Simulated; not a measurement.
Results of a calculation; reference values are marked as such.
The magnesium ion Mg+, 11 electrons, occupied as [Ne] 3s1 (the NIST ground configuration). Level of theory: Dirac Kohn-Sham, PBE, spin-unpolarised, spherical densities, finite nucleus; Fermi nuclear charge, rms radius 3.057 fm (a radial shooting solver on a logarithmic mesh with Libxc functionals).

Unscreened Slater integrals over Kohn-Sham orbitals (hartree). Large and small components are both included.

F0(3s1/2,3s1/2): 0.32306
F0(3s1/2,2p3/2): 0.42966
G1(3s1/2,2p3/2): 0.027000
F0(3s1/2,2p1/2): 0.42977
G1(3s1/2,2p1/2): 0.026943
F0(3s1/2,2s1/2): 0.42891
G0(3s1/2,2s1/2): 0.020905
F0(2p3/2,2p3/2): 1.3450
F2(2p3/2,2p3/2): 0.60731
F0(2p3/2,2p1/2): 1.3473
G2(2p3/2,2p1/2): 0.60777
F0(2p3/2,2s1/2): 1.3184
G1(2p3/2,2s1/2): 0.79192
F0(2p1/2,2p1/2): 1.3495
F0(2p1/2,2s1/2): 1.3204
G1(2p1/2,2s1/2): 0.79233
F0(2s1/2,2s1/2): 1.3056

Timing: the run behind this needed 0.04 s of wall time on one thread (processor not recorded).
